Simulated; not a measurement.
A set of 12 reactions (hydrogenolysis), with CCSD(T)/CBS values in kJ/mol:

| reaction | ΔE |
| --- | --- |
| `NBC(F)F` + H₂ → `NBCF` + H–F | -84.4 |
| `C[CH2][Ge][NH2]` + H₂ → `[CH3][Ge][NH2]` + CH₄ | -78.5 |
| `CN([SiH2]F)[SiH2]F` + H₂ → `CN([SiH3])[SiH2]F` + H–F | 130.8 |
| `Cl[SiH2][SeH]` + H₂ → H₂Se + `[SiH3]Cl` | 41.9 |
| `[SiH3][BH][GeH2][Cl]` + H₂ → `[BH2][GeH2][Cl]` + SiH₄ | -29.0 |
| `F[SiH2]CS` + H₂ → `[SiH3]CS` + H–F | 114.8 |
| `NC#CF` + H₂ → `C#CF` + NH₃ | -98.1 |
| `C[CH](C)[In]([CH](C)C)[N](C)C` + H₂ → `C[CH](C)[InH][CH](C)C` + `CNC` | 14.2 |
| `[CH3][GeH2][CH]=[Se]` + H₂ → `[CH3][GeH3]` + `C=[Se]` | -19.9 |
| `CC1SB1F` + H₂ → `FB1CS1` + CH₄ | -60.1 |
| `NC1(F)C=C[SiH2]1` + H₂ → `FC1C=C[SiH2]1` + NH₃ | -54.4 |
| `C[SiH2][GeH2][OH]` + H₂ → `C[SiH3]` + `[OH][GeH3]` | -6.1 |

Gas-phase electronic energies from the program, PBE0-D4/def2-TZVP geometries. CCSD(T)/CBS is the MP2 limit (def2-TZVPP, def2-QZVPP) plus CCSD(T) − MP2 in def2-TZVPP, frozen cores. This one scheme is used for every species. Functionals use def2-TZVPP. B3LYP here is the variant with VWN-RPA as its local correlation; programs differ in this. def2 core potentials past Kr. For Ge, In, Se outer-core shells are correlated without core-valence functions, which leaves a few kJ/mol of doubt a bond. Scalar relativity is left out up to krypton. Each species was taken in one conformer, which may not be the lowest.

(1) Give the mean, mean absolute and largest difference (level minus CCSD(T)/CBS, kJ/mol) for: PBE-D4, r2SCAN-D4, B3LYP-D4, B2PLYP, PBE, r2SCAN, PBE0, HF/def2-TZVPP, CCSD(T)/def2-TZVPP, HF/def2-QZVPP, MP2/def2-QZVPP, SCS-MP2/def2-QZVPP, HF/CBS(def2), MP2/CBS(def2). (An estimate is asked.)

The largest T1 diagnostic in the set is 0.015, for `C=[Se]` (customary mark 0.02).

CCSD(T)/CBS is a level of theory with its own doubt, and the functionals carry their triple-zeta basis error, so these figures describe this set and don't rank the functionals.

Answers

(1) Computed: 
```json
{"level": "PBE-D4", "mean": "4.9", "mean absolute": "7.9", "largest": "21.2"}
{"level": "r2SCAN-D4", "mean": "4.2", "mean absolute": "6.5", "largest": "16.2"}
{"level": "B3LYP-D4", "mean": "0.8", "mean absolute": "5.2", "largest": "13.3"}
{"level": "B2PLYP", "mean": "-3.8", "mean absolute": "7.1", "largest": "-14.7"}
{"level": "PBE", "mean": "-0.4", "mean absolute": "8.3", "largest": "-19.4"}
{"level": "r2SCAN", "mean": "2.6", "mean absolute": "6.6", "largest": "15.9"}
{"level": "PBE0", "mean": "-4.9", "mean absolute": "8.3", "largest": "-29.3"}
{"level": "HF/def2-TZVPP", "mean": "-20.3", "mean absolute": "21.4", "largest": "-57.0"}
{"level": "CCSD(T)/def2-TZVPP", "mean": "-1.7", "mean absolute": "2.7", "largest": "-7.6"}
{"level": "HF/def2-QZVPP", "mean": "-20.4", "mean absolute": "22.0", "largest": "-56.5"}
{"level": "MP2/def2-QZVPP", "mean": "3.5", "mean absolute": "4.5", "largest": "10.2"}
{"level": "SCS-MP2/def2-QZVPP", "mean": "-1.0", "mean absolute": "2.6", "largest": "-8.8"}
{"level": "HF/CBS(def2)", "mean": "-20.4", "mean absolute": "22.1", "largest": "-56.4"}
{"level": "MP2/CBS(def2)", "mean": "4.3", "mean absolute": "5.3", "largest": "11.6"}
```

Wall times of runs on species here (2 to 30 atoms): PBE-D4/def2-TZVPP single point (33 runs), 0.1 to 13 s each on 2 to 10 threads, plus one NVIDIA H100 GPU for 3 of the runs; B3LYP-D4/def2-TZVPP single point (33 runs), 0.1 to 15 s each on 2 to 10 threads, plus one NVIDIA H100 GPU for 3 of the runs; r2SCAN-D4/def2-TZVPP single point (33 runs), 0.2 to 15 s each on 2 to 10 threads, plus one NVIDIA H100 GPU for 3 of the runs; MP2/def2-QZVPP single point (21 runs), 5.5 to 83 s each on 2 to 10 threads, plus one NVIDIA H100 GPU for 3 of the runs; PBE0-D4/def2-TZVP relaxation (33 runs), 0.15 s to 8.1 min each on 2 to 10 threads, plus one NVIDIA H100 GPU for 3 of the runs; PBE0-D4/def2-TZVP vibrational analysis (27 runs), 0.15 s to 6.1 min each on 2 to 4 threads. They ran on various AMD EPYC, Arm Neoverse and Intel Xeon processors (where recorded). Some hosts and some GPUs were shared, so the times are rough. The program was a development build.
